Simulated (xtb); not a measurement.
Input for xtb:
```
$ xtb mol.xyz --gfn 2 --uhf 1 --json

# file mol.xyz
15

C     -2.77485450    -0.31397233    -0.09795376
C     -1.29792260    -0.13873099    -0.03622907
C     -0.45540720    -1.26271643     0.02356923
C      0.90039985    -1.13281791     0.06596932
C      1.53805169     0.17123047     0.05117137
O      2.76698655     0.30614444     0.08995023
C      0.63546333     1.30580553    -0.01312065
C     -0.71777593     1.13931539    -0.05441069
H     -3.10307357    -1.07229238     0.61135704
H     -3.06467633    -0.65514815    -1.09371576
H     -3.29368044     0.61901725     0.10676058
H     -0.90589933    -2.24607811     0.03647089
H      1.54792454    -1.99548828     0.11300103
H      1.08227016     2.28858041    -0.02585172
H     -1.36648507     2.00357152    -0.10159847
```

### Question
Give the partial charges in atom order at the level xtb with GFN2-xTB.

### Answer
C1 -0.11, C2 0.04, C3 -0.03, C4 -0.04, C5 0.21, O6 -0.39, C7 -0.04, C8 -0.03, H9 0.06, H10 0.07, H11 0.06, H12 0.05, H13 0.06, H14 0.06, H15 0.05

### Question
Give the total energy at the level GFN2-xTB.

### Answer
-22.556639 Ha

### Question
Estimate the dipole moment that GFN2-xTB returns for this input.

### Answer
5.51 D
